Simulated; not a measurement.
```yaml
crystal:
  periodic: [false, false, false]
  atoms:
    - {symbol: C, position_ang: [2.229909, 0.105894, 1.112062]}
    - {symbol: C, position_ang: [0.879170, -0.357653, 0.597243]}
    - {symbol: C, position_ang: [-0.258749, 0.483704, 1.165693]}
    - {symbol: C, position_ang: [-1.618169, 0.038770, 0.643598]}
    - {symbol: C, position_ang: [-1.671250, 0.035889, -0.879329]}
    - {symbol: O, position_ang: [-1.675758, 1.354001, -1.405800]}
    - {symbol: C, position_ang: [-0.531737, -0.795866, -1.455381]}
    - {symbol: C, position_ang: [0.824323, -0.348327, -0.926822]}
    - {symbol: H, position_ang: [3.039961, -0.516757, 0.723268]}
    - {symbol: H, position_ang: [2.428080, 1.137720, 0.804347]}
    - {symbol: H, position_ang: [2.273632, 0.071957, 2.203839]}
    - {symbol: H, position_ang: [0.719504, -1.394679, 0.926953]}
    - {symbol: H, position_ang: [-0.082619, 1.538676, 0.910624]}
    - {symbol: H, position_ang: [-0.245555, 0.442725, 2.259328]}
    - {symbol: H, position_ang: [-2.412372, 0.685022, 1.026649]}
    - {symbol: H, position_ang: [-1.827308, -0.976221, 1.001429]}
    - {symbol: H, position_ang: [-2.625554, -0.387422, -1.204948]}
    - {symbol: H, position_ang: [-0.855315, 1.784563, -1.151847]}
    - {symbol: H, position_ang: [-0.695505, -1.845707, -1.185182]}
    - {symbol: H, position_ang: [-0.562922, -0.735800, -2.546502]}
    - {symbol: H, position_ang: [1.614663, -0.986273, -1.334592]}
    - {symbol: H, position_ang: [1.053569, 0.665807, -1.284621]}
basis:
  gaussian: {orbitals: pcseg-2}
hamiltonian: {xc: {name: CAM-B3LYP}}
scf: {lower_state_search: off}
```

```sh
$ dft run in.yaml --threads 2 --pin off --events-out ev --progress --plain --max-ram 22528MiB --backend cuda --devices 0, --max-vram 18GiB
```

Output, abridged:

```
Functional definition: CAM-B3LYP
2002 factors; their error is unknown
597 factors; integrals over basis functions are off by at most 7.8e-6 eV
mean field evaluation 1: about -9519.7126 eV, gradient 8.0e1 eV
mean field evaluation 2: about -9519.0143 eV, gradient 8.3e1 eV
mean field evaluation 4: about -9533.7568 eV, gradient 3.3e0 eV
mean field evaluation 8: about -9533.7769 eV, gradient 5.5e-2 eV
mean field evaluation 16: about -9533.7362 eV, gradient 5.3e-5 eV
mean field -9533.73615061 eV, -350.3583413363 hartree, gradient 5.6e-6 eV, S^2 0.000000; 0 other end points of the search recorded, 0 dependent functions left out
reference -9533.73632433 eV, -350.3583477204 hartree; 32, 32 occupied and 404, 404 virtual orbitals, 2002 factors
Total energy: -9533.73632433 eV, -350.3583477204 hartree
Checks for a lower state left out: stability, starts, cluster_reference, orbital_swaps, neighbouring_geometries, increment
```

Run time 2.6 s (2 threads of an AMD EPYC 7R13 on a shared host and a share of an NVIDIA H100 80 GB); peak host memory 0.95 GiB.
